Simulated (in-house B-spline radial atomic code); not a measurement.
Ionisation energies along the 96-electron series, configuration [Rn] 5f10, as differences of self-consistent energies. Dirac energy differences include first-order Breit, QED and recoil terms. NIST's values go from ground level to ground level; the uncertainty of those that are theory runs from under 0.1 % in few-electron ions to several per cent in heavy many-electron ones. Computed with an all-electron radial atomic-structure program (B-spline basis): Dirac-Hartree-Fock, average of the configuration, finite nuclei.

For ions that NIST doesn't list, the configuration is carried over from the isoelectronic series.

```tsv
ion	configuration after	ionisation energy (eV)	IE/(q+1)² (eV)	Breit and QED recoil part (eV)	tabulated value (eV)	tabulated kind	computed minus tabulated (eV)
Sg10+	[Rn] 5f9	201.7	1.6666	0.23963	200	tabulated theory	1.7
Bh11+	[Rn] 5f9	230.6	1.6012	0.246	228	tabulated theory	2.6
Hs12+	[Rn] 5f9	?	?	?	?	tabulated theory	?
Mt13+	[Rn] 5f9	292.2	1.4908	0.2552	289	tabulated theory	3.2
Ds14+	[Rn] 5f9	324.9	1.444	0.25808	322	tabulated theory	2.9
Rg15+	[Rn] 5f9	358.8	1.4016	0.25981	-	-	-
Cn16+	[Rn] 5f9	393.9	1.3631	0.26037	-	-	-
Fl18+	[Rn] 5f9	467.7	1.2957	0.25787	-	-	-
Mc19+	[Rn] 5f9	?	?	?	-	-	-
Lv20+	[Rn] 5f9	?	?	?	-	-	-
Ts21+	[Rn] 5f9	587.2	1.2133	0.2445	-	-	-
Og22+	[Rn] 5f9	629.4	1.1898	0.23729	-	-	-
```

**Question.** Fill in the row of Hs12+.

**Answer.** ionisation energy (eV): 260.8; IE/(q+1)² (eV): 1.5429; Breit and QED recoil part (eV): 0.25119; tabulated value (eV): 258; computed minus tabulated (eV): 2.8.

**Question.** Fill in the row of Mc19+.

**Answer.** ionisation energy (eV): 506.4; IE/(q+1)² (eV): 1.266; Breit and QED recoil part (eV): 0.25474.

**Question.** Fill in the row of Lv20+.

**Answer.** ionisation energy (eV): 546.3; IE/(q+1)² (eV): 1.2387; Breit and QED recoil part (eV): 0.25029.

Where a p, d or f electron is removed, the computed value is a mean over both j, so it misses the tabulated one by a part of the spin-orbit splitting; averaging over terms and missing correlation add to the gap, relatively most at low charge.

Run times: 24 timed runs behind this took 1 to 2.6 s of wall time each (median 1.5 s), on one thread (processor not recorded).
